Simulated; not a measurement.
Geometry (Å), basis def2-TZVP:
```xyz
6

N      0.32043     0.30959     0.27133
H      0.88546     0.91020     0.89998
H      0.91223    -0.30844    -0.29005
H     -0.31913     0.90049    -0.32744
H     -0.28383    -0.27561     0.87321
Na    -1.40092    -1.41576    -1.41065
```

Output of a run of the program:

```
Functional definition: B3LYP
integrals: 0.02 GiB planned
608 factors; their error is unknown
mean field: 0.20 GiB planned
mean field evaluation 1: about -5965.1416 eV, gradient 5.3e1 eV
mean field evaluation 2: about -5958.0633 eV, gradient 7.4e1 eV
mean field evaluation 4: about -5970.2932 eV, gradient 2.8e0 eV
mean field evaluation 8: about -5970.3544 eV, gradient 3.8e-2 eV
mean field -5970.35443377 eV, -219.4064785893 hartree, gradient 1.7e-5 eV, S^2 0.000000; 0 other end points of the search recorded, 0 dependent functions left out
the calculation of the forces begins
reference -5970.35465344 eV, -219.4064866623 hartree; 11, 11 occupied and 76, 76 virtual orbitals, 608 factors
relax step   1: F+E_penalty+E_count = -5970.50547630 eV  Δ(F+E_penalty+E_count) = +0.000e0 eV  max|allowed force component| = 1.087e0 eV/Å  Δτ_max = 0.0000 Å  (25 SCF iters, accepted)
these checks for a lower state are left out or cut short: starts, cluster_reference, orbital_swaps, neighbouring_geometries, increment
integrals: 0.02 GiB planned
608 factors; their error is unknown
mean field: 0.20 GiB planned
mean field evaluation 16: about -5970.4182 eV, gradient 2.6e0 eV
mean field -5970.44483599 eV, -219.4098008097 hartree, gradient 9.2e-6 eV, S^2 0.000000; 0 other end points of the search recorded, 0 dependent functions left out
the calculation of the forces begins
reference -5970.44506029 eV, -219.4098090525 hartree; 11, 11 occupied and 76, 76 virtual orbitals, 608 factors
relax step   2: F+E_penalty+E_count = -5970.61378604 eV  Δ(F+E_penalty+E_count) = -1.083e-1 eV  max|allowed force component| = 4.594e-1 eV/Å  Δτ_max = 0.1950 Å  (29 SCF iters, accepted)
these checks for a lower state are left out or cut short: starts, cluster_reference, orbital_swaps, neighbouring_geometries, increment
integrals: 0.02 GiB planned
608 factors; their error is unknown
mean field: 0.20 GiB planned
mean field -5970.45871852 eV, -219.4103109834 hartree, gradient 4.0e-6 eV, S^2 0.000000; 0 other end points of the search recorded, 0 dependent functions left out
the calculation of the forces begins
reference -5970.45894402 eV, -219.4103192702 hartree; 11, 11 occupied and 76, 76 virtual orbitals, 608 factors
relax step   3: F+E_penalty+E_count = -5970.62640691 eV  Δ(F+E_penalty+E_count) = -1.262e-2 eV  max|allowed force component| = 1.511e-1 eV/Å  Δτ_max = 0.0370 Å  (29 SCF iters, accepted)
these checks for a lower state are left out or cut short: starts, cluster_reference, orbital_swaps, neighbouring_geometries, increment
integrals: 0.02 GiB planned
608 factors; their error is unknown
mean field: 0.20 GiB planned
mean field evaluation 32: about -5970.4598 eV, gradient 2.8e-1 eV
mean field -5970.45987507 eV, -219.4103534858 hartree, gradient 4.7e-6 eV, S^2 0.000000; 0 other end points of the search recorded, 0 dependent functions left out
the calculation of the forces begins
reference -5970.46010080 eV, -219.4103617811 hartree; 11, 11 occupied and 76, 76 virtual orbitals, 608 factors
relax step   4: F+E_penalty+E_count = -5970.62732322 eV  Δ(F+E_penalty+E_count) = -9.163e-4 eV  max|allowed force component| = 1.135e-2 eV/Å  Δτ_max = 0.0119 Å  (29 SCF iters, accepted)
these checks for a lower state are left out or cut short: starts, cluster_reference, orbital_swaps, neighbouring_geometries, increment
integrals: 0.02 GiB planned
608 factors; their error is unknown
mean field: 0.20 GiB planned
mean field -5970.46000597 eV, -219.4103582961 hartree, gradient 4.5e-6 eV, S^2 0.000000; 0 other end points of the search recorded, 0 dependent functions left out
the calculation of the forces begins
reference -5970.46023178 eV, -219.4103665947 hartree; 11, 11 occupied and 76, 76 virtual orbitals, 608 factors
relax step   5: F+E_penalty+E_count = -5970.62735706 eV  Δ(F+E_penalty+E_count) = -3.383e-5 eV  max|allowed force component| = 1.147e-3 eV/Å  Δτ_max = 0.0067 Å  (29 SCF iters, accepted)
these checks for a lower state are left out or cut short: starts, cluster_reference, orbital_swaps, neighbouring_geometries, increment
integrals: 0.02 GiB planned
608 factors; their error is unknown
mean field: 0.20 GiB planned
mean field -5970.46003796 eV, -219.4103594720 hartree, gradient 4.5e-6 eV, S^2 0.000000; 0 other end points of the search recorded, 0 dependent functions left out
the calculation of the forces begins
reference -5970.46026381 eV, -219.4103677718 hartree; 11, 11 occupied and 76, 76 virtual orbitals, 608 factors
relax step   6: F+E_penalty+E_count = -5970.62736637 eV  Δ(F+E_penalty+E_count) = -9.309e-6 eV  max|allowed force component| = 3.246e-3 eV/Å  Δτ_max = 0.0061 Å  (29 SCF iters, accepted)
these checks for a lower state are left out or cut short: starts, cluster_reference, orbital_swaps, neighbouring_geometries, increment
integrals: 0.02 GiB planned
608 factors; their error is unknown
mean field: 0.20 GiB planned
mean field -5970.46002064 eV, -219.4103588353 hartree, gradient 4.5e-6 eV, S^2 0.000000; 0 other end points of the search recorded, 0 dependent functions left out
the calculation of the forces begins
reference -5970.46024649 eV, -219.4103671351 hartree; 11, 11 occupied and 76, 76 virtual orbitals, 608 factors
relax step   7: F+E_penalty+E_count = -5970.62736973 eV  Δ(F+E_penalty+E_count) = -3.359e-6 eV  max|allowed force component| = 1.973e-3 eV/Å  Δτ_max = 0.0038 Å  (30 SCF iters, accepted)
integrals: 0.02 GiB planned
608 factors; their error is unknown
mean field: 0.20 GiB planned
mean field evaluation 64: about -5970.4600 eV, gradient 4.5e-6 eV
mean field -5970.46002064 eV, -219.4103588353 hartree, gradient 4.5e-6 eV, S^2 0.000000; 1 other end points of the search recorded, 0 dependent functions left out
the calculation of the forces begins
reference -5970.46024649 eV, -219.4103671351 hartree; 11, 11 occupied and 76, 76 virtual orbitals, 608 factors
Total energy: -5970.62759557 eV, -219.4165171006 hartree
Atom 0 at     0.348811     0.355490     0.332782 Å, force    -0.001973    -0.001237    -0.001029 eV/Å
Atom 1 at     0.948822     0.966257     0.933933 Å, force    -0.000916    -0.000194    -0.000932 eV/Å
Atom 2 at     0.905550    -0.276859    -0.284699 Å, force    -0.000861     0.000354     0.001097 eV/Å
Atom 3 at    -0.275357     0.900849    -0.302984 Å, force     0.001579    -0.000031     0.001363 eV/Å
Atom 4 at    -0.280309    -0.266461     0.888278 Å, force     0.001648     0.000643    -0.000982 eV/Å
Atom 5 at    -1.533278    -1.558803    -1.550935 Å, force     0.000523     0.000465     0.000483 eV/Å
Dipole moment:     0.317202     0.322478     0.317378 e Å
```

Task: Write an input that produces this run.

Result: Several could match; the one computed here: 
Input:
```yaml
crystal:
  periodic: [false, false, false]
  atoms:
    - {symbol: N, position_ang: [0.32042763, 0.30958998, 0.27133246]}
    - {symbol: H, position_ang: [0.88546469, 0.91020045, 0.89997758]}
    - {symbol: H, position_ang: [0.91223177, -0.30843823, -0.29004937]}
    - {symbol: H, position_ang: [-0.31912803, 0.90048855, -0.32744474]}
    - {symbol: H, position_ang: [-0.28383339, -0.27560639, 0.87320651]}
    - {symbol: Na, position_ang: [-1.40092417, -1.41576177, -1.41064709]}
basis:
  gaussian:
    orbitals: def2-TZVP
hamiltonian:
  xc: b3lyp
  dispersion: d3bj
relax: {f_tol: 0.002, max_steps: 150}
```
